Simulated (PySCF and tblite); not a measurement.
Results of a calculation; reference values are marked as such.
4 constitutional isomers of C₇H₁₀:

| isomer | SMILES |
| --- | --- |
| A | [CH:1]1=[CH:2][C@H:3]2[CH2:4][C@@H:5]([CH2:6]1)[CH2:7]2 |
| B | [CH:1]1=[CH:2][C@@H:3]2[CH2:4][C@@H:5]2[CH2:6][CH2:7]1 |
| C | [CH:1]1=[CH:2][CH2:3][C@@H:4]2[CH2:5][C@@H:6]2[CH2:7]1 |
| D | [CH:1]1=[CH:2][C@@H:3]2[CH2:4][CH2:5][C@H:6]1[CH2:7]2 |

Protocol: conformer search, at most 6 conformers an isomer, GFN2-xTB geometries, energies PBE0/pcSseg-1 (IEF-PCM, chloroform) (D3(BJ) added where defined), GIAO shieldings PBE0/pcSseg-1 (IEF-PCM, chloroform), weights at 298.15 K with GFN2-xTB thermal terms. Programs: PySCF with density fitting and tblite.

(1) What shifts does each isomer give (ppm; of two unlike H on one atom, a is the less shielded)?

Shifts are unscaled: against experiment ¹³C can be off by 15 ppm or more and ¹H by 0.8 ppm.

Results:

(1) 
A: ¹H (against TMS): 6.93 (H2, 1H), 5.82 (H1, 1H), 2.60 (H5, 1H), 2.59 (H6, 2H), 2.43 (H3, 1H), 2.28 (H4a/H7a, 2H), 1.36 (H4b/H7b, 2H). ¹³C (against TMS): 150.2 (C2), 132.0 (C1), 40.1 (C6), 36.3 (C4/C7), 35.9 (C5), 35.0 (C3).

B: ¹H (against TMS): 6.54 (H2, 1H), 5.83 (H1, 1H), 2.07 (H7a, 1H), 1.99 (H6a, 1H), 1.94 (H7b, 1H), 1.55 (H6b, 1H), 1.42 (H5, 1H), 1.28 (H3, 1H), 0.79 (H4a, 1H), 0.63 (H4b, 1H). ¹³C (against TMS): 138.3 (C2), 131.5 (C1), 25.0 (C7), 22.2 (C6), 18.5 (C5), 13.9 (C3), 11.8 (C4).

C: ¹H (against TMS): 5.82 (H1/H2, 2H), 2.63 (H3a/H7a, 2H), 2.46 (H3b/H7b, 2H), 1.08 (H4/H6, 2H), 0.43 (H5a, 1H), 0.41 (H5b, 1H). ¹³C (against TMS): 133.1 (C1/C2), 28.8 (C3/C7), 13.8 (C4/C6), 6.4 (C5).

D: ¹H (against TMS): 6.48 (H1/H2, 2H), 2.81 (H3/H6, 2H), 1.79 (H4a/H5a, 2H), 1.35 (H7a, 1H), 1.07 (H7b, 1H), 1.04 (H4b/H5b, 2H). ¹³C (against TMS): 145.5 (C1/C2), 53.1 (C7), 45.5 (C3/C6), 27.4 (C4/C5).

Run time: the run behind this (17 atoms in its input) took 4.4 min on one thread of Arm Neoverse N1, with a peak memory of 1.1 GiB. The host was shared with other jobs.
